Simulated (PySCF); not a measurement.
Method: PySCF 2.14.0 with B3LYP-D3(BJ)/def2-TZVP // TPSS-D3(BJ)/def2-SVP. Isolated molecules, 0 K electronic values unless said otherwise. One relaxed conformer stands for a flexible species; it need not be the lowest. B3LYP has the VWN-RPA correlation part, as in Gaussian. 

Reference species: [Ti(CH3)4] (neutral, multiplicity 1).

```yaml
coordination_number: 4
HOMO: -7.28 eV
charge on the central atom (meta-Löwdin): 1.30 e
```

Changed species: [Ti(NH2)3(CH3)] (1 of 4 NH2 replaced by CH3; the reference has 4 of 4 NH2 replaced by CH3).

### Question
What does the change do to the coordination number, HOMO and charge on the central atom (meta-Löwdin)?

### Answer
the coordination number is nearly the same; the HOMO rises by 0.58 eV, to -6.70 eV; the charge on the central atom (meta-Löwdin) drops by 0.05 e, to 1.25 e.
